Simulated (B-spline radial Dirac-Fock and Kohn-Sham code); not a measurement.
Model: multi-electron Dirac-Fock with separately optimised hole states, Breit and Lamb-shift corrections added in first order. Program: a radial B-spline solver. Correlation and solid-state effects are left out.

Question: Identify the element and charge state from the binding energies below (tabulated ground configuration; the least bound level is included).

```
level  binding energy (eV)
   2s              27789.0
2p3/2              21379.3
   3s               7966.4
   4s               2831.5
4p1/2               2636.2
4d3/2               1968.5
   5p               1130.4
```

Answer: Es³²⁺: Z = 99 with 67 electrons, [Kr] 4d10 4f14 5s2 5p5.

Question: Identify the element and charge state from the binding energies below (tabulated ground configuration; the least bound level is included).

```
level  binding energy (eV)
   1s               2595.3
   2s                344.2
2p1/2                280.6
2p3/2                279.4
```

Answer: S⁶⁺: Z = 16 with 10 electrons, [He] 2s2 2p6. The hydrogen-like estimate √(E/Ry) = 13.8 for the K level lies 2.2 below Z; the outermost level, at 279.4 eV, fixes the charge.

Question: Identify the element and charge state from the binding energies below (tabulated ground configuration; the least bound level is included).

```
level  binding energy (eV)
    K               9016.1
   L1               1136.8
   L2                989.3
   L3                969.3
   M2                114.4
   M3                111.8
 M4,5                35.84
```

Answer: Cu²⁺: Z = 29 with 27 electrons, [Ar] 3d9. The hydrogen-like estimate √(E/Ry) = 25.7 for the K level lies 3.3 below Z; the outermost level, at 35.84 eV, fixes the charge.

Values without a named source are computed, but for edge energies of neutral atoms, which are taken from tables.
